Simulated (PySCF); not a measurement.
Computed with PBE0-D3(BJ)/def2-TZVP // PBE0-D3(BJ)/def2-SVP run with PySCF 2.14.0. Isolated molecules, 0 K electronic values unless said otherwise. One relaxed conformer stands for a flexible species; it need not be the lowest. Delta-SCF ions had no search for a lower state. 

Reference species (SMILES): `[SiH3][Si]([SiH3])([SiH3])[SiH2]S` (Si–Si–Si–S torsion -59°, Si–Si–S–H torsion -180°) (neutral, multiplicity 1).

The S1 oscillator strength is 0.003, the vertical ionisation energy (Delta-SCF) is 9.27 eV and the LUMO is -0.76 eV.

After one change: the S1 oscillator strength hardly moves; the vertical ionisation energy (Delta-SCF) goes up by 0.55 eV; the LUMO decreases by 0.28 eV.

Q: Which change was made? The new species is one of these.
(A) `[SiH3][Si]([SiH3])([SiH3])[SiH2]Br` (Si–Si–Si–Br torsion 59°)
(B) `N#C[SiH2][Si]([SiH3])([SiH3])[SiH3]`
(C) `[SiH3][Si]([SiH3])([SiH3])[SiH2]Cl` (Si–Si–Si–Cl torsion 59°)
(D) `[SiH3][SiH2][Si]([SiH3])([SiH3])[SiH3]` (Si–Si–Si–Si torsion 180°)

A: B, `N#C[SiH2][Si]([SiH3])([SiH3])[SiH3]`
